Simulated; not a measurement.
Dy(CN)2 in a box, plane waves

DFT PBE, scalar-relativistic, plane waves, PAW, molecule in a box. The geometry was relaxed with Gaussian bases (B3LYP; Dy lcecp-0-SVP with ECP56, C def2-SVP, N def2-SVP).

```yaml
crystal:
  lattice:
    - [10.05, 0.0, 0.0]
    - [0.0, 9.27, 0.0]
    - [0.0, 0.0, 15.99]
  atoms:
    - { symbol: Dy, position: [0.44776119, 0.48543689, 0.49996936], spin: 4.0 }
    - { symbol: C, position: [0.53226567, 0.50889644, 0.64659412] }
    - { symbol: "N", position: [0.55247662, 0.51450701, 0.71851282] }
    - { symbol: C, position: [0.53226567, 0.50889644, 0.35334459] }
    - { symbol: "N", position: [0.55247662, 0.51450701, 0.28142589] }
basis:
  ecutwfc: 420
  ecutrho_ratio: 4
kpoints:
  mp_grid: { grid: [1, 1, 1] }
hamiltonian:
  xc: pbe
scf:
  occupations: { method: gaussian, width: 0.01 }
output:
  forces: true
  eigenvalues: true
  populations: true
  hubbard: { sites: [{ species: Dy, l: f }] }
magnetization:
  spin_polarized: true
```

Command:
```sh
dft run input.yaml --threads 2 --pin off --max-ram 5120MiB --backend cpu --events-out ev --progress --plain --runs-dir out
```
It took 3.8 min on 2 threads of Arm Neoverse V1 (shared host), peak memory 1.1 GiB.

How does the SCF go?


```
SCF iter   1: F=—  HF=-11879.195259 eV  |F-HF|=—  |Δ(HF+E_count)|=         —  Δρ=1.66e-2 (↑1.47e-2 ↓1.66e-2)
Mixer restart at iter 1: flushing history
preconditioner: auto → Resta (q_TF=auto, 1.480 Å⁻¹)  ε∞=1.6  [insulator: Δε(μ)=0.054 eV  Ē_g=6.407 eV  σ=0.010 eV  W_gap=1.00  n_s
spin=Collinear: Resta preconditioning applied to the charge; magnetization (m = ρ↑ − ρ↓) channel mixes plain (no charge-response k
SCF iter   2: F=—  HF=-11872.566654 eV  |F-HF|=—  |Δ(HF+E_count)|=    6.63e0  Δρ=8.72e-3 (↑8.15e-3 ↓8.72e-3)
...
SCF iter  54: F=—  HF=-11872.019520 eV  |F-HF|=—  |Δ(HF+E_count)|=   3.77e-5  Δρ=3.80e-6 (↑2.47e-6 ↓3.80e-6)
SCF iter  55: F=—  HF=-11872.019525 eV  |F-HF|=—  |Δ(HF+E_count)|=   4.60e-6  Δρ=4.64e-6 (↑1.68e-6 ↓4.64e-6)
SCF iter  56: F=—  HF=-11872.019525 eV  |F-HF|=—  |Δ(HF+E_count)|=   4.29e-8  Δρ=3.05e-6 (↑4.14e-7 ↓3.05e-6)
SCF iter  57: F=-11872.019525 eV  HF=-11872.019525 eV  |F-HF|=6.11e-9  |Δ(HF+E_count)|=   7.43e-8  Δρ=9.44e-7 (↑2.28e-7 ↓9.44e-7)
SCF iter  58: F=-11872.019525 eV  HF=-11872.019525 eV  |F-HF|=6.10e-9  |Δ(HF+E_count)|=  3.64e-12  Δρ=9.44e-7 (↑2.28e-7 ↓9.44e-7)
```

Which levels lie next to the highest filled one (eV, counted from it)?

Filled: -2.84, -2.81, -2.80, -2.63, -2.09, -1.93, -1.88, -0.08, -0.03, 0.00. Empty: 0.20, 0.26, 1.10, 1.11, 1.17, 1.25, 1.38, 1.40.

How is the f shell of Dy1 filled?

Natural occupations, full = 1; up: 1.00, 1.00, 1.00, 1.00, 1.00, 1.00, 1.00; down: 0.00, 0.00, 0.00, 0.01, 0.86, 1.00, 1.00; in all 9.86 e.

What forces are left at this geometry, relaxed with Gaussian bases (eV/Å)?


```
Dy   0.28  0.07  0.01
C   -0.21 -0.05 -1.07
N    0.07  0.02  0.28
C   -0.21 -0.05  1.05
N    0.07  0.02 -0.26
```

The open shells may stand above their lowest state.

The forces come from the other functional as well as from the basis.

An lcecp potential fixes the number of 4f electrons, so in runs with it no electron can move into or out of that shell; real Dy(II) is rare or takes another configuration.
